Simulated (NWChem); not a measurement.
System: CH7InO; SMILES of its parts O.[CH3][InH2]

NWChem printed, in part:

```
             Northwest Computational Chemistry Package (NWChem) 7.3.0
             --------------------------------------------------------

 C1  symmetry detected

                             Geometry "geometry" -> ""
                             -------------------------

 Output coordinates in angstroms (scale by  1.889725989 to convert to a.u.)

  No.       Tag          Charge          X              Y              Z
 ---- ---------------- ---------- -------------- -------------- --------------
    1 In                  49.0000    -0.35925102     0.15387656    -0.00016347
    2 H                    1.0000    -1.18049306    -0.21834048     1.50266693
    3 H                    1.0000    -1.19254314    -0.22542363    -1.49394474
    4 C                    6.0000     1.35626807     1.48100567    -0.00177746
    5 H                    1.0000     1.02362974     2.52423085     0.11643549
    6 H                    1.0000     1.91622931     1.40570037    -0.94524928
    7 H                    1.0000     2.03148067     1.24478323     0.83399177
    8 O                    8.0000     0.74673286    -2.01506982    -0.00189918
    9 H                    1.0000     0.46506333    -2.51097361     0.77699387
   10 H                    1.0000     0.42846159    -2.52540389    -0.75702568

 Effective nuclear repulsion energy (a.u.)     270.2595062140

                                 NWChem DFT Module
                                 -----------------

 Summary of "ao basis" -> "ao basis" (spherical)
 ------------------------------------------------------------------------------
       Tag                 Description            Shells   Functions and Types
 ---------------- ------------------------------  ------  ---------------------
 In                         def2-svp                10       26   4s4p2d
 H                          def2-svp                 3        5   2s1p
 C                          def2-svp                 6       14   3s2p1d
 O                          def2-svp                 6       14   3s2p1d

            General Information
            -------------------
          SCF calculation type: DFT
          Wavefunction type:  closed shell.
          No. of atoms     :    10
          No. of electrons :    42
           Alpha electrons :    21
            Beta electrons :    21
          Charge           :     0
          Spin multiplicity:     1
          Use of symmetry is: off; symmetry adaption is: off
          Maximum number of iterations: 150
          AO basis - number of functions:    89
                     number of shells:    43
          Convergence on energy requested:  1.00D-06
          Convergence on density requested:  1.00D-05
          Convergence on gradient requested:  5.00D-04

              XC Information
              --------------
                       M06-2X Method XC Functional
                     Hartree-Fock (Exact) Exchange  0.540
                        M06-2X Exchange Functional  1.000
                      M06-2X Correlation Potential  1.000

             Grid Information
             ----------------
          Grid used for XC integration:  medium
          Radial quadrature: Mura-Knowles
          Angular quadrature: Lebedev.
          Tag              B.-S. Rad. Rad. Pts. Rad. Cut. Ang. Pts.
          ---              ---------- --------- --------- ---------
          In                  1.55      123          10.0       590
          H                   0.35       45          12.0       434
          C                   0.70       49          11.0       434
          O                   0.60       49          11.0       434
          Grid pruning is: on
          Number of quadrature shells:   536
          Spatial weights used:  Erf1

      Superposition of Atomic Density Guess
      -------------------------------------

 Sum of atomic energies:        -333.86121935

      Non-variational initial energy
      ------------------------------

 Total energy =    -305.949583
 1-e energy   =    -764.306868
 2-e energy   =     321.052489
 HOMO         =      -0.312143
 LUMO         =       0.014169

     ---------------------------------------------
      Total Density - Mulliken Population Analysis
     ---------------------------------------------

    Atom       Charge   Shell Charges
 -----------   ------   -------------------------------------------------------
    1 In  21    20.29   2.60 -0.60  0.79  0.37  3.23  2.77  0.78  0.30  9.70  0.37
    2 H    1     1.23   0.68  0.54  0.01
    3 H    1     1.23   0.68  0.54  0.01
    4 C    6     6.74   1.99  0.97  0.32  2.12  1.34  0.01
    5 H    1     0.88   0.66  0.19  0.03
    6 H    1     0.88   0.66  0.19  0.03
    7 H    1     0.88   0.66  0.19  0.03
    8 O    8     8.55   1.99  1.09  0.60  3.02  1.86  0.00
    9 H    1     0.66   0.53  0.08  0.06
   10 H    1     0.66   0.53  0.08  0.06

   convergence    iter        energy       DeltaE   RMS-Dens  Diis-err
 ---------------- ----- ----------------- --------- --------- ---------
 d= 0,ls=0.0,diis     1   -307.3819737355 -4.45D+02  6.85D-03  3.08D-01
 d= 0,ls=0.0,diis     2   -307.4027787955 -2.08D-02  2.93D-03  1.97D-01
 d= 0,ls=0.0,diis     3   -307.4211378911 -1.84D-02  6.35D-04  7.92D-03
 d= 0,ls=0.0,diis     4   -307.4219799782 -8.42D-04  1.68D-04  1.57D-04
 d= 0,ls=0.0,diis     5   -307.4219982610 -1.83D-05  5.56D-05  4.00D-05
  Resetting Diis
 d= 0,ls=0.0,diis     6   -307.4220033763 -5.12D-06  1.51D-05  1.68D-06
 d= 0,ls=0.0,diis     7   -307.4220036351 -2.59D-07  2.71D-06  2.76D-08

         Total DFT energy =     -307.422003635072
      One electron energy =     -767.444083672243
           Coulomb energy =      355.915806364265
    Exchange-Corr. energy =      -33.198522444743
 Nuclear repulsion energy =      137.304796117649

 Numeric. integr. density =       42.000018314375

                       DFT Final Molecular Orbital Analysis
                       ------------------------------------

 Vector   19  Occ=2.000000D+00  E=-4.081180D-01
              MO Center= -1.8D-01, -1.7D-01,  7.3D-04, r^2= 4.0D+00
   Bfn.  Coefficient  Atom+Function         Bfn.  Coefficient  Atom+Function
  ----- ------------  ---------------      ----- ------------  ---------------
     3      0.438186   1 In s                 1     -0.303440   1 In s
    69      0.236490   8 O  px               70     -0.220532   8 O  py
    72      0.189438   8 O  px               32      0.187387   3 H  s
    27      0.186408   2 H  s                41     -0.170115   4 C  py
    73     -0.164004   8 O  py                4      0.140334   1 In s

 Vector   20  Occ=2.000000D+00  E=-3.073518D-01
              MO Center= -9.3D-01, -1.1D-01, -4.6D-03, r^2= 3.3D+00
   Bfn.  Coefficient  Atom+Function         Bfn.  Coefficient  Atom+Function
  ----- ------------  ---------------      ----- ------------  ---------------
    32     -0.307831   3 H  s                27      0.305809   2 H  s
    13      0.297468   1 In pz               33     -0.241914   3 H  s
    28      0.240228   2 H  s                20     -0.144862   1 In d  1
    16      0.126759   1 In pz               10     -0.107942   1 In pz
     7     -0.101449   1 In pz               18      0.071334   1 In d -1

 Vector   21  Occ=2.000000D+00  E=-2.947163D-01
              MO Center=  4.0D-01,  7.8D-01,  7.4D-03, r^2= 3.4D+00
   Bfn.  Coefficient  Atom+Function         Bfn.  Coefficient  Atom+Function
  ----- ------------  ---------------      ----- ------------  ---------------
    40      0.320544   4 C  px               41      0.250018   4 C  py
    11     -0.247141   1 In px               43      0.221883   4 C  px
    39     -0.187696   4 C  s                44      0.172247   4 C  py
    27      0.163884   2 H  s                32      0.159501   3 H  s
    12     -0.158612   1 In py               28      0.131192   2 H  s

 Vector   22  Occ=0.000000D+00  E= 6.658062D-03
              MO Center= -3.4D-01, -4.8D-01, -5.5D-04, r^2= 6.9D+00
   Bfn.  Coefficient  Atom+Function         Bfn.  Coefficient  Atom+Function
  ----- ------------  ---------------      ----- ------------  ---------------
    15      0.704227   1 In py               68      0.593001   8 O  s
    14     -0.327201   1 In px               81     -0.270188   9 H  s
    86     -0.270617  10 H  s                12      0.180771   1 In py
    11     -0.163833   1 In px               52     -0.158452   5 H  s
    67      0.145477   8 O  s                72     -0.107815   8 O  px

 Vector   23  Occ=0.000000D+00  E= 6.564606D-02
              MO Center=  1.8D-01,  3.0D-01,  1.7D-02, r^2= 8.1D+00
   Bfn.  Coefficient  Atom+Function         Bfn.  Coefficient  Atom+Function
  ----- ------------  ---------------      ----- ------------  ---------------
    39      1.297044   4 C  s                 4     -0.884834   1 In s
    15     -0.740244   1 In py               14     -0.586834   1 In px
    68      0.519853   8 O  s                81     -0.452948   9 H  s
    86     -0.439022  10 H  s                62     -0.245032   7 H  s
    43     -0.236996   4 C  px               57     -0.219456   6 H  s

 Vector   24  Occ=0.000000D+00  E= 7.849895D-02
              MO Center= -8.1D-01, -9.3D-01, -8.7D-03, r^2= 7.5D+00
   Bfn.  Coefficient  Atom+Function         Bfn.  Coefficient  Atom+Function
  ----- ------------  ---------------      ----- ------------  ---------------
    14      1.174040   1 In px               33      0.532132   3 H  s
    28      0.522477   2 H  s                86     -0.505624  10 H  s
    81     -0.496987   9 H  s                68      0.492499   8 O  s
     4     -0.391051   1 In s                39     -0.384646   4 C  s
    73     -0.246016   8 O  py               15      0.231582   1 In py

     ---------------------------------------------
      Total Density - Mulliken Population Analysis
     ---------------------------------------------

[...]
```

Level: M06-2X/def2-SVP with def2 effective core potentials on In. Coordinates come from a PBE0/def2-SVP optimisation. def2 effective core potentials on In; no spin-orbit coupling.

**Question.** Write an input that gives this output.

**Answer.** Several could match; the one computed here: the input that was run:
```
start job
memory heap 200 mb stack 900 mb global 1100 mb
geometry units angstroms noautoz
  In    -0.389819     0.134430     0.003866
  H     -1.191440    -0.266422     1.509922
  H     -1.214513    -0.275397    -1.486620
  C      1.276714     1.522549    -0.004702
  H      0.907124     2.553160     0.114401
  H      1.835469     1.467022    -0.950258
  H      1.963148     1.311233     0.828591
  O      0.793637    -1.993230    -0.001289
  H      0.532967    -2.498587     0.778838
  H      0.491132    -2.515076    -0.755027
end
basis spherical
  In library def2-svp
  H library def2-svp
  C library def2-svp
  O library def2-svp
end
ecp
  In library def2-ecp
end
dft
  xc m06-2x
  iterations 150
  mulliken
end
task dft energy
```
